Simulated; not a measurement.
Species: As11+. Configuration: [Ar] 3d4. Calculated with a radial shooting solver on a logarithmic mesh with Libxc functionals: scalar-relativistic Kohn-Sham, PBE, spin-polarised, spherical densities, point nucleus; open shells are filled with parallel spins first.

Radial electron density D(r) = 4 pi r^2 rho(r):

r (bohr),D(r) (e/bohr),spin D(r)
0.004207,4.755,-0.000326
0.004705,5.718,-0.000392
0.005305,6.938,-0.000475
0.005934,8.272,-0.000566
0.006637,9.815,-0.000670
0.007423,11.58,-0.000790
0.008303,13.58,-0.000924
0.009287,15.82,-0.00107
0.01039,18.29,-0.00124
0.01171,21.17,-0.00143
0.0131,24.02,-0.00162
0.01465,26.97,-0.00181
0.01639,29.93,-0.00199
0.01833,32.79,-0.00217
0.0205,35.41,-0.00232
0.02293,37.66,-0.00242
0.02586,39.48,-0.00246
0.02892,40.51,-0.00239
0.03235,40.80,-0.00214
0.03618,40.34,-0.00160
0.04047,39.23,-0.000554
0.04527,37.65,0.00137
0.05063,35.92,0.00484
0.05709,34.32,0.0116
0.06386,33.50,0.0228
0.07142,33.67,0.0420
0.07989,35.03,0.0741
0.08936,37.51,0.127
0.09995,40.74,0.210
0.1118,44.09,0.339
0.126,46.86,0.548
0.141,47.83,0.833
0.1577,46.65,1.23
0.1764,43.23,1.76
0.1973,38.05,2.43
0.2207,32.08,3.25
0.2468,26.59,4.19
0.2783,22.53,5.27
0.3113,21.07,6.26
0.3482,21.69,7.09
0.3894,23.47,7.64
0.4356,25.12,7.80
0.4872,25.46,7.49
0.5449,23.85,6.74
0.6144,20.09,5.57
0.6872,15.44,4.30
0.7686,10.68,3.06
0.8597,6.609,1.98
0.9616,3.629,1.16
1.076,1.756,0.609
1.203,0.7401,0.283
1.356,0.2480,0.107
1.517,0.07524,0.0366
1.697,0.01902,0.0105
1.898,0.003938,0.00244

D(r) has 3 maxima, at r = 0.0318, 0.141, 0.472 bohr, and minima at 0.0665, 0.316 bohr, inside which lie 2.07, 10.80 electrons.

Cost: the calculation behind this took 2.6 s of wall time on one thread (processor not recorded).
